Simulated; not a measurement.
Predict a relaxed structure of Mn tetrapyrazinoporphyrazine (C24H8MnN16), charge 0, quartet, at PBE-D4/def2-SVP.


```xyz
49

C    -4.259   -0.748   -4.777
C    -3.816    0.553   -5.162
N    -2.885    1.240   -4.494
C    -2.408    0.583   -3.423
C    -2.847   -0.710   -3.041
N    -3.784   -1.401   -3.713
C    -2.102   -1.075   -1.849
N    -2.252   -2.226   -1.209
C    -1.572   -2.542   -0.133
N    -0.603   -1.772    0.526
C    -0.144   -2.506    1.627
N     0.763   -2.151    2.507
C     1.396   -0.987    2.463
N     1.237    0.032    1.528
C     2.099    1.077    1.852
N     2.251    2.226    1.210
C     1.572    2.542    0.132
N     0.601    1.774   -0.524
C     0.143    2.507   -1.626
N    -0.766    2.153   -2.505
C    -1.401    0.991   -2.459
N    -1.241   -0.029   -1.525
C     0.849    3.791   -1.674
N     0.728    4.794   -2.550
C     1.542    5.828   -2.284
C     2.438    5.850   -1.184
N     2.553    4.838   -0.308
C     1.739    3.812   -0.580
C     2.842    0.713    3.045
N     3.779    1.403    3.717
C     4.254    0.750    4.781
C     3.811   -0.551    5.166
N     2.879   -1.237    4.498
C     2.402   -0.580    3.428
C    -0.846   -3.792    1.672
N    -0.723   -4.797    2.546
C    -1.533   -5.833    2.277
C    -2.428   -5.855    1.176
N    -2.545   -4.843    0.302
C    -1.734   -3.815    0.577
H    -5.033   -1.258   -5.377
H    -4.253    1.033   -6.055
H     1.495    6.693   -2.969
H     3.082    6.731   -1.020
H     5.029    1.260    5.380
H     4.248   -1.032    6.059
H    -1.484   -6.699    2.960
H    -3.068   -6.739    1.010
Mn   -0.002    0.001    0.001
```
Point group D4h (tolerance 0.1 Å). The metal has 4 neighbours: N 1.94 Å, N 1.97 Å, N 1.94 Å, N 1.97 Å. This is one stationary point.

Single mean-field runs in def2-SVP are fitted with def2-universal-jkfit. The charge 0 quartet is spin-contaminated (final ⟨S²⟩ up to 4.07, 3.75 for a pure state).

Run time: the PBE-D4/def2-SVP relaxation behind this (49 atoms in its input) took 46 s on one NVIDIA H100 GPU, with 4 threads of AMD EPYC 7R13. Launch command: `dft run in.yaml --threads 4 --pin off --events-out ev --progress --plain --max-ram 46080MiB --backend cuda --devices 0, --max-vram 37GiB`. The host and GPU were shared, and the program was a development build.
